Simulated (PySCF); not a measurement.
**Vibration and rotation of RaP**

ROHF-CCSD(T) constants of RaP, ²Π (doublet), unpaired electrons π ↑ (PySCF, spin-free X2C with a Gaussian nucleus, basis sets Ra cc-pVTZ-X2C, P cc-pVTZ-DK; masses 226.0254 and 30.9738 u):

```
ωe           : 247.9 cm⁻¹
ωexe         : 0.715 cm⁻¹
Be           : 0.073954 cm⁻¹
αe           : 0.000290 cm⁻¹
De to Ra + P : 0.99 eV
```

What force constant and bond length do these constants imply?

Reduced mass μred = 27.241 u; k = 5.8918×10⁻⁷·μred·ωe² (u, cm⁻¹, mdyn/Å) = 0.986 mdyn/Å; Re = √(16.8576/(μred·Be)) (u, cm⁻¹, Å) = 2.893 Å.

Estimate the centrifugal constant D from the Kratzer relation and find the Dunham coefficient a1.

D = 4Be³/ωe² = 2.63e-08 cm⁻¹; a1 = −1 − αeωe/(6Be²) = -3.19.

Correlated steps freeze 39 core orbitals. These are scalar-relativistic numbers at best; spin–orbit coupling would shift them, the dissociation energy most. The CCSD T1 diagnostic is raised, a sign that a single reference may not be enough here. The state is the lowest determinant that a PBE0 search found; another state may lie lower at other levels.
